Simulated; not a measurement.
# Molecular dynamics of CH$_{5}$ClF$_{2}$Si

Input file:

```yaml
crystal:
  periodic: [false, false, false]
  atoms:
    - { symbol: Si, position_ang: [-0.9788, 0.2582, -0.3007] }
    - { symbol: C, position_ang: [0.9883, -0.5875, 0.0842] }
    - { symbol: F, position_ang: [-1.1515, -0.8116, -1.5061] }
    - { symbol: F, position_ang: [-0.7235, 1.5112, -1.2452] }
    - { symbol: H, position_ang: [-2.1715, -0.047, 0.4299] }
    - { symbol: H, position_ang: [0.5786, 0.4709, 0.8914] }
    - { symbol: Cl, position_ang: [-0.3936, 1.7394, 1.616] }
    - { symbol: H, position_ang: [0.6325, -1.6035, 0.206] }
    - { symbol: H, position_ang: [1.3622, -0.4267, -0.9205] }
    - { symbol: H, position_ang: [1.8573, -0.5033, 0.7451] }
magnetization:
  spin_polarized: true
basis:
  gaussian: { orbitals: "6-31G" }
hamiltonian:
  xc: hf
md:
  timestep: 0.5
  n_steps: 150
  ensemble: nve
  temperature: 300.0
  initial_velocities: maxwell_boltzmann
  seed: 797365
```

Run as:

```bash
$ dft run input.yaml --threads 1 --pin off --max-ram 2048MiB --backend cpu --events-out ev --progress --plain --runs-dir out
```

It starts from a rough guess of a transition structure, not a stationary point.

Output, in part (one step line in 6, the closing report, with atoms numbered from 0):

```
md step     0: t =     0.00 fs  T =   300.0 K  F+E_penalty+E_count = -26882.72572016 eV  E_kin = 0.310224 eV  conserved = -26882.41549616 eV  (33 SCF iters)
md step     6: t =     3.00 fs  T =   411.4 K  F+E_penalty+E_count = -26882.83964905 eV  E_kin = 0.425468 eV  conserved = -26882.41418119 eV  (27 SCF iters)
md step    12: t =     6.00 fs  T =   740.3 K  F+E_penalty+E_count = -26883.18640368 eV  E_kin = 0.765518 eV  conserved = -26882.42088561 eV  (27 SCF iters)
md step    18: t =     9.00 fs  T =   787.2 K  F+E_penalty+E_count = -26883.23355644 eV  E_kin = 0.814040 eV  conserved = -26882.41951594 eV  (29 SCF iters)
md step    24: t =    12.00 fs  T =   769.6 K  F+E_penalty+E_count = -26883.21054733 eV  E_kin = 0.795800 eV  conserved = -26882.41474704 eV  (30 SCF iters)
md step    30: t =    15.00 fs  T =   741.5 K  F+E_penalty+E_count = -26883.18146678 eV  E_kin = 0.766785 eV  conserved = -26882.41468133 eV  (29 SCF iters)
md step    36: t =    18.00 fs  T =  1028.8 K  F+E_penalty+E_count = -26883.48590163 eV  E_kin = 1.063816 eV  conserved = -26882.42208536 eV  (29 SCF iters)
md step    42: t =    21.00 fs  T =  1262.8 K  F+E_penalty+E_count = -26883.72943090 eV  E_kin = 1.305867 eV  conserved = -26882.42356405 eV  (30 SCF iters)
md step    48: t =    24.00 fs  T =  1115.2 K  F+E_penalty+E_count = -26883.56839690 eV  E_kin = 1.153229 eV  conserved = -26882.41516817 eV  (29 SCF iters)
md step    54: t =    27.00 fs  T =  1443.0 K  F+E_penalty+E_count = -26883.90906044 eV  E_kin = 1.492156 eV  conserved = -26882.41690491 eV  (30 SCF iters)
md step    60: t =    30.00 fs  T =  1375.5 K  F+E_penalty+E_count = -26883.83249066 eV  E_kin = 1.422327 eV  conserved = -26882.41016367 eV  (30 SCF iters)
md step    66: t =    33.00 fs  T =  1871.1 K  F+E_penalty+E_count = -26884.35282852 eV  E_kin = 1.934822 eV  conserved = -26882.41800630 eV  (30 SCF iters)
md step    72: t =    36.00 fs  T =  1842.7 K  F+E_penalty+E_count = -26884.31926349 eV  E_kin = 1.905533 eV  conserved = -26882.41373010 eV  (34 SCF iters)
md step    78: t =    39.00 fs  T =  2555.8 K  F+E_penalty+E_count = -26885.06636538 eV  E_kin = 2.642953 eV  conserved = -26882.42341255 eV  (30 SCF iters)
md step    84: t =    42.00 fs  T =  2553.2 K  F+E_penalty+E_count = -26885.05954379 eV  E_kin = 2.640244 eV  conserved = -26882.41930001 eV  (29 SCF iters)
md step    90: t =    45.00 fs  T =  2723.2 K  F+E_penalty+E_count = -26885.23262956 eV  E_kin = 2.816013 eV  conserved = -26882.41661624 eV  (27 SCF iters)
md step    96: t =    48.00 fs  T =  2908.7 K  F+E_penalty+E_count = -26885.42346272 eV  E_kin = 3.007870 eV  conserved = -26882.41559282 eV  (34 SCF iters)
md step   102: t =    51.00 fs  T =  3027.4 K  F+E_penalty+E_count = -26885.54518977 eV  E_kin = 3.130536 eV  conserved = -26882.41465347 eV  (25 SCF iters)
md step   108: t =    54.00 fs  T =  3341.4 K  F+E_penalty+E_count = -26885.87534196 eV  E_kin = 3.455301 eV  conserved = -26882.42004069 eV  (24 SCF iters)
md step   114: t =    57.00 fs  T =  3120.3 K  F+E_penalty+E_count = -26885.64073419 eV  E_kin = 3.226656 eV  conserved = -26882.41407825 eV  (26 SCF iters)
md step   120: t =    60.00 fs  T =  3550.2 K  F+E_penalty+E_count = -26886.09326251 eV  E_kin = 3.671185 eV  conserved = -26882.42207734 eV  (26 SCF iters)
md step   126: t =    63.00 fs  T =  3191.7 K  F+E_penalty+E_count = -26885.71610542 eV  E_kin = 3.300456 eV  conserved = -26882.41564959 eV  (25 SCF iters)
md step   132: t =    66.00 fs  T =  3249.8 K  F+E_penalty+E_count = -26885.77794393 eV  E_kin = 3.360595 eV  conserved = -26882.41734897 eV  (26 SCF iters)
md step   138: t =    69.00 fs  T =  3104.1 K  F+E_penalty+E_count = -26885.62491891 eV  E_kin = 3.209843 eV  conserved = -26882.41507559 eV  (26 SCF iters)
md step   144: t =    72.00 fs  T =  3120.0 K  F+E_penalty+E_count = -26885.64330368 eV  E_kin = 3.226286 eV  conserved = -26882.41701774 eV  (25 SCF iters)
md step   150: t =    75.00 fs  T =  3073.1 K  F+E_penalty+E_count = -26885.59790592 eV  E_kin = 3.177866 eV  conserved = -26882.42003967 eV  (46 SCF iters)
Total energy: -26885.59790592 eV, -988.0274993299 hartree
Atom 0 at    -1.587389     0.927175    -0.400547 Å, force     0.057660    -0.889129     1.620889 eV/Å
Atom 1 at     2.426116    -1.954730    -0.094985 Å, force    -0.003479    -1.429304     2.432992 eV/Å
Atom 2 at    -0.747748    -0.495082    -0.348608 Å, force    -0.547277    -1.209498    -1.873952 eV/Å
Atom 3 at    -1.033702     1.941144    -1.549877 Å, force    -0.286927     0.159246    -0.836593 eV/Å
Atom 4 at    -3.060770     0.756347    -0.209412 Å, force     0.621234     0.241909    -0.648252 eV/Å
Atom 5 at     2.045201    -2.050032     0.931354 Å, force     0.158385     0.185000    -0.534226 eV/Å
Atom 6 at    -0.577740     1.413841     1.349856 Å, force     0.142539     1.701813     1.739399 eV/Å
Atom 7 at     1.954117    -2.684795    -0.688928 Å, force    -0.652325    -0.238945    -0.975548 eV/Å
Atom 8 at     2.402245    -0.980428    -0.392721 Å, force    -1.286190     2.519110    -1.180915 eV/Å
Atom 9 at     3.455114    -2.117861    -0.084960 Å, force     1.796381    -1.040201     0.256206 eV/Å
Dipole moment:    -0.859107     0.040774    -0.254749 e Å
```

The run went to its last step. The conserved energy stayed within 0.81 meV per atom of its start (net change -0.45 meV per atom), so the integration is sound. The kinetic energy rose, since the run started high on the potential surface and went downhill. It ends in pieces (CH4 + ClF2HSi), so much of that is their flight and rotation, not heat. A run of 0.075 ps of so small a system gives no equilibrium averages. The orbitals were unrestricted but ended closed-shell. Limits of this set-up: no polarisation functions.

The planned step would form Si1–Cl7, C2–H6 and break Si1–C2, H6–Cl7. These pairs go: Si1–Cl7 2.49 → 2.08 Å, C2–H6 1.39 → 1.10 Å, Si1–C2 2.18 → 4.95 Å, H6–Cl7 1.75 → 4.36 Å. In the last frame they stand as after the step (other bonds may differ from the relaxed reactants and products). It ends as CH4 + ClF2HSi. Pairs count as bonded within 1.25 times the sum of covalent radii (0.12 Å more for H–H).

Last frame:

```xyz
10
Properties=species:S:1:pos:R:3
Si -1.587 0.927 -0.401
C 2.426 -1.955 -0.095
F -0.748 -0.495 -0.349
F -1.034 1.941 -1.550
H -3.061 0.756 -0.209
H 2.045 -2.050 0.931
Cl -0.578 1.414 1.350
H 1.954 -2.685 -0.689
H 2.402 -0.980 -0.393
H 3.455 -2.118 -0.085
```

The run took 5.1 min on 1 thread of Arm Neoverse V1, with other jobs on the host, peak memory 0.16 GiB.
